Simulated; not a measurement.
Reactions of C2H8Sn, SMILES `C[CH2][SnH3]`.

Computed with an electronic-structure code on PBE0-D4/def2-TZVP structures; ΔE is electronic, products minus reactants. CCSD(T)/CBS adds triple-zeta CCSD(T) − MP2 to the extrapolated MP2 energy (def2 sets, frozen cores). This one scheme is used for every species. DFT in def2-TZVPP. def2 core potentials past Kr. For Mo, Se, Sn outer-core shells are correlated without core-valence functions, which leaves a few kJ/mol of doubt a bond. Scalar relativity is left out up to krypton. Each species was taken in one conformer, which may not be the lowest.

```tsv
reaction	r2SCAN-D4 (eV)	MP2/CBS(def2) (eV)
`C[CH2][SnH3]` + `C[SeH]` → `C[Se][SnH3]` + `CC`	-1.08	-1.09
`C[CH2][SnH3]` + `CCS` → `CC(C)S` + `[CH3][SnH3]`	-0.20	-0.22
`C[CH2][SnH3]` + `[O]=[Mo](=[O])([OH])[F]` → `C[O][Mo](=[O])(=[O])[F]` + `[CH3][SnH3]`	0.27	0.36
`C[CH2][SnH3]` + `[CH3][AlH][SiH3]` → `[CH3][AlH][SiH2][SnH3]` + `CC`	-0.73	-0.66
`C[CH2][SnH3]` + `BNB` → `BN(B)CC` + `[SnH4]`	0.38	0.51
`C[CH2][SnH3]` + `NBF` → `FBN[CH2][SnH3]` + CH₄	0.25	0.32
`C[CH2][SnH3]` + `O[SiH3]` → `[SiH3][O][SnH3]` + `CC`	-0.66	-0.61
`C[CH2][SnH3]` + `NN` → `CCNN` + `[SnH4]`	0.25	0.43
`C[CH2][SnH3]` + HCl → `[Cl][SnH3]` + `CC`	-1.28	-1.19
`C[CH2][SnH3]` + `CO[SiH3]` → `CO[SiH2][SnH3]` + `CC`	-0.56	-0.44
```

Task: Give the CCSD(T)/CBS values in the same order. (Best estimate.)

Result: the program gave: -1.05, -0.20, 0.32, -0.67, 0.45, 0.29, -0.63, 0.36, -1.19, -0.47 eV.

Largest T1 diagnostic: 0.025, for `[O]=[Mo](=[O])([OH])[F]`.

Wall times of runs on species here (2 to 14 atoms): PBE0-D4/def2-TZVPP single point (25 runs), 0.2 to 6.5 s each; r2SCAN-D4/def2-TZVPP single point (25 runs), 0.6 to 11 s each; CCSD(T)/def2-TZVPP single point (25 runs), 0.25 s to 12 min each; PBE0-D4/def2-TZVP vibrational analysis (23 runs), 1.5 s to 3.5 min each. They ran on 2 to 4 threads of various AMD EPYC, Arm Neoverse and Intel Xeon processors (where recorded). Some hosts were shared, and the program was a development build.
